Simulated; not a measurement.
Reactions of CH3BrClFSi, SMILES `C[Si](F)(Cl)Br`.

Gas-phase electronic energies from the program, PBE0-D4/def2-TZVP geometries. CCSD(T)/CBS is the MP2 limit (def2-TZVPP, def2-QZVPP) plus CCSD(T) − MP2 in def2-TZVPP, frozen cores. This one scheme is used for every species, atoms too. Functionals use def2-TZVPP. B3LYP here is the variant with VWN-RPA as its local correlation; programs differ in this. No spin–orbit coupling; open shells (•) take unrestricted orbitals. Spin–orbit coupling would lower the free atoms: a little for C, Cl, F, Si; clearly for Br. For Br, Se outer-core shells are correlated without core-valence functions, so the limit isn't a true one: a few kJ/mol of doubt a bond, and 10 to 20 or more in all where bonds break to atoms. Scalar relativity is left out up to krypton. One conformer a species, not always the lowest.

```csv
reaction,ωB97M-V (eV),HF/CBS(def2) (eV),B3LYP-D4 (eV),PBE-D4 (eV),CCSD(T)/CBS(def2) (eV)
`C[Si](F)(Cl)Br` + `[OH][AlH2]` → `C[Si](F)(Cl)[O][AlH2]` + HBr,-0.47,-0.70,-0.51,-0.34,-0.47
`C[Si](F)(Cl)Br` + H₂O → `C[Si](O)(Cl)Br` + H–F,0.35,0.42,0.35,0.33,0.34
`C[Si](F)(Cl)Br` → Br• + C• + Cl• + F• + 3 H• + Si•,30.88,23.34,30.49,31.17,30.96
`C[Si](F)(Cl)Br` → `[CH3]`• + `F[Si](Cl)Br`•,4.39,3.15,4.07,4.11,4.36
`C[Si](F)(Cl)Br` + H₂O → `O[Si](F)(Cl)Br` + CH₄,-1.01,-1.18,-1.03,-0.92,-0.98
`C[Si](F)(Cl)Br` + H₂S → `C[Si](F)(S)Cl` + HBr,0.36,0.43,0.35,0.32,0.38
`C[Si](F)(Cl)Br` → `F[Si]Br` + `CCl`,3.32,3.28,3.23,3.22,3.42
`C[Si](F)(Cl)Br` → `FBr` + `C[Si]Cl`,6.92,7.14,6.78,6.66,7.09
`C[Si](F)(Cl)Br` + H₂ → `C[SiH](Cl)Br` + H–F,1.34,1.28,1.33,1.25,1.28
`C[Si](F)(Cl)Br` + H₂Se → `C[Si](F)(Cl)[SeH]` + HBr,0.36,0.44,0.34,0.31,0.34
```

Largest T1 diagnostic: 0.012, for `[OH][AlH2]`.

Wall-clock times of runs on species here (2 to 11 atoms): PBE-D4/def2-TZVPP single point (21 runs), 0.1 to 4.9 s each; B97M-V/def2-TZVPP single point (20 runs), 0.15 to 20 s each; PBE0-D4/def2-TZVP relaxation (21 runs), 0.15 s to 4.5 min each; MP2/def2-QZVPP single point (9 runs), 14 to 46 s each. They ran on 2 to 4 threads of various AMD EPYC, Arm Neoverse and Intel Xeon processors (where recorded). Some hosts were shared with other jobs. The program was a development build.
